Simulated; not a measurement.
Results of a calculation; reference values are marked as such.
Species: the radon ion Rn69+. Configuration: [Ne] 3s2 3p5. Level of theory: scalar-relativistic Kohn-Sham, AM05, spin-unpolarised, spherical densities, finite nucleus; Fermi nuclear charge, rms radius 5.6915 fm (a radial shooting solver on a logarithmic mesh with Libxc functionals).

Normalised radial functions P(r) = r R(r), r in bohr:

r	2p	3p
0.001237	0.0439	0.0250
0.001535	0.0623	0.0355
0.001905	0.0883	0.0503
0.002346	0.1235	0.0704
0.002911	0.1746	0.0994
0.003613	0.2460	0.1399
0.004485	0.3452	0.1960
0.005566	0.4814	0.2728
0.006853	0.6580	0.3717
0.008505	0.9005	0.5064
0.01056	1.2148	0.6786
0.0131	1.6090	0.8898
0.01626	2.0815	1.1335
0.02018	2.6138	1.3894
0.02484	3.1420	1.6092
0.03083	3.6347	1.7451
0.03827	3.9694	1.6975
0.0475	4.0365	1.3688
0.05895	3.7579	0.6943
0.07316	3.1365	-0.2978
0.09007	2.3207	-1.3915
0.1118	1.4428	-2.3652
0.1387	0.7313	-2.8315
0.1722	0.2878	-2.6152
0.2137	0.0828	-1.8710
0.2652	0.0161	-1.0082
0.3266	0.0021	-0.4064
0.4053	0.0001	-0.1071
0.503	0.0000	-0.0174

2p: eigenvalue -20910 eV, 0 radial nodes, <r> = 0.0574 bohr, 90 % of the charge inside 0.0935 bohr. 3p: eigenvalue -8551.6 eV, 1 radial node at r = 0.0689 bohr, <r> = 0.153 bohr, 90 % of the charge inside 0.227 bohr.

Timing: the run behind this took 0.09 s on one thread of Intel Xeon Platinum 8259CL. The host was shared with other jobs, which can slow a run.
